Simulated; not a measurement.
Job for the program: R-wB97M-V/def2-TZVPP on H5InO (SMILES O.[InH3]), atoms moved off the minimum. Elements past Kr take the def2 small-core potentials; no spin–orbit coupling.

Input:
```yaml
crystal:
  periodic: [false, false, false]
  atoms:
    - {symbol: In, position_ang: [-0.28443562, 0.10616716, -0.06890827]}
    - {symbol: H, position_ang: [-0.68553721, 0.53365222, 1.64208535]}
    - {symbol: H, position_ang: [0.22349318, 1.47386927, -0.86015142]}
    - {symbol: H, position_ang: [-0.90271506, -1.30023158, -0.91248030]}
    - {symbol: O, position_ang: [1.69185049, -0.77445797, 0.40952647]}
    - {symbol: H, position_ang: [2.57924752, -0.32949553, 0.02596250]}
    - {symbol: H, position_ang: [2.05480584, -1.61849998, 0.26123115]}
basis:
  gaussian:
    orbitals: def2-TZVPP
hamiltonian:
  xc: {name: wB97M-V}
scf: {lower_state_search: off}
output: {forces: true}
```

The head of its log:

```
WARN dft: RAYON_NUM_THREADS=1 ignored (pool sized by the plan → 1); use --threads N
Functional definition: wB97M-V
these checks for a lower state are left out or cut short: stability, starts, cluster_reference, orbital_swaps, neighbouring_geometries, increment
integrals: 0.08 GiB planned
870 factors; their error is unknown
integrals: 0.11 GiB planned
219 factors; integrals over basis functions are off by at most 8.4e-6 eV
mean field: 0.67 GiB planned
mean field evaluation 1: about -7296.6858 eV, gradient 4.1e1 eV
mean field evaluation 2: about -7296.5468 eV, gradient 4.5e1 eV
```

**Question.** Predict the final total energy.

**Answer.** -268.2554 hartree.
